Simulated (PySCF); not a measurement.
PySCF was given this input:
```python
from pyscf import gto, scf, dft

mol = gto.Mole()
mol.atom = '''
    C     0.000000   -0.000000    0.000000
    H    -0.028276    1.067041   -0.007283
    H     0.938235   -0.509006    0.007484
    H    -0.909960   -0.558035   -0.000202
'''
mol.basis = '6-31g**'
mol.charge = 0
mol.spin = 1
mol.verbose = 4
mol.build()

mf = dft.UKS(mol)
mf.xc = 'b3lyp5'
mf.grids.atom_grid = (99, 590)
mf.grids.prune = None
mf.kernel()
```

**Question.** What does this run give for the nuclear repulsion energy, Mulliken (on the basis functions themselves) charges in atom order, total energy, number of basis functions?

**Answer.** 
```json
{
  "nuclear_repulsion_energy": "9.7820 Eh",
  "Mulliken (on the basis functions themselves) charges in atom order": "C1 -0.36, H2 0.12, H3 0.12, H4 0.12",
  "total_energy": "-39.8093 Eh",
  "number_of_basis_functions": "29"
}
```

These values belong to the state on which the SCF converged, which isn't shown to be the lowest.
